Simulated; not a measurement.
Ru(C5H4Me)(CO)2(vinyl) (C10H10O2Ru). Charge 0, multiplicity 1. Geometry PBE-D4/def2-SVP.

```xyz
23

Ru    0.426    0.233   -0.269
C    -1.502    0.466    0.973
C    -1.709    1.408    2.122
C    -1.819    0.711   -0.401
C    -1.557   -0.497   -1.155
C    -1.090   -1.489   -0.242
C    -1.030   -0.903    1.066
H    -0.948    1.260    2.912
H    -2.705    1.239    2.582
H    -1.664    2.463    1.792
H    -2.211    1.651   -0.808
H    -1.710   -0.633   -2.232
H    -0.787   -2.509   -0.506
H    -0.734   -1.414    1.990
C     1.603    1.059    0.901
O     2.312    1.581    1.665
C     1.088    1.219   -1.693
O     1.460    1.851   -2.600
C     1.876   -1.222   -0.576
C     2.681   -1.444   -1.631
H     1.939   -1.932    0.274
H     2.714   -0.785   -2.515
H     3.365   -2.313   -1.649
```

In the def2 sets Ru takes a core potential, while STO-3G treats all electrons; there is no spin–orbit coupling.

(1) Estimate the orbital energies around the gap (eV) with HF/STO-3G, LDA (SPW92)/def2-TZVP, PBE-D4/def2-SVP, PBE-D4/def2-TZVP, r2SCAN-D4/def2-TZVP.

Answers

(1) 
```csv
orbital,HF/STO-3G,LDA (SPW92)/def2-TZVP,PBE-D4/def2-SVP,PBE-D4/def2-TZVP,r2SCAN-D4/def2-TZVP
HOMO−13,-14.24,-10.41,-10.23,-10.29,-10.69
HOMO−12,-13.96,-10.29,-10.07,-10.16,-10.57
HOMO−11,-13.67,-10.17,-9.99,-10.06,-10.45
HOMO−10,-13.30,-9.90,-9.70,-9.74,-10.08
HOMO−9,-13.04,-9.84,-9.62,-9.68,-10.04
HOMO−8,-12.79,-9.38,-9.15,-9.24,-9.61
HOMO−7,-12.24,-9.19,-9.03,-9.10,-9.44
HOMO−6,-8.74,-8.12,-7.83,-7.90,-8.13
HOMO−5,-8.35,-7.46,-7.18,-7.26,-7.48
HOMO−4,-8.34,-7.28,-6.97,-7.07,-7.31
HOMO−3,-7.72,-7.15,-6.86,-6.94,-7.18
HOMO−2,-6.89,-6.25,-5.96,-6.05,-6.25
HOMO−1,-6.32,-5.97,-5.66,-5.75,-5.93
HOMO,-5.92,-5.56,-5.23,-5.34,-5.51
LUMO,6.56,-2.14,-1.76,-1.88,-1.72
LUMO+1,7.02,-1.70,-1.33,-1.46,-1.29
LUMO+2,7.50,-1.25,-0.88,-1.00,-0.79
LUMO+3,7.58,-1.18,-0.79,-0.94,-0.71
LUMO+4,8.50,-1.14,-0.77,-0.89,-0.67
LUMO+5,8.60,-0.98,-0.58,-0.73,-0.51
```

Time and hardware: 5 timed runs behind this (inputs of 23 atoms) needed 1.7 to 28 s of wall time each (median 8 s), on 4 threads of Arm Neoverse V2. Of these: PBE-D4/def2-SVP single point, 7 s; PBE-D4/def2-TZVP single point, 14 s; r2SCAN-D4/def2-TZVP single point, 28 s. Launch command: `dft run in.yaml --threads 4 --pin off --events-out ev --progress --plain --max-ram 6963MiB`. Each time covers all that its run computed. The hosts were shared, and the program was a development build.
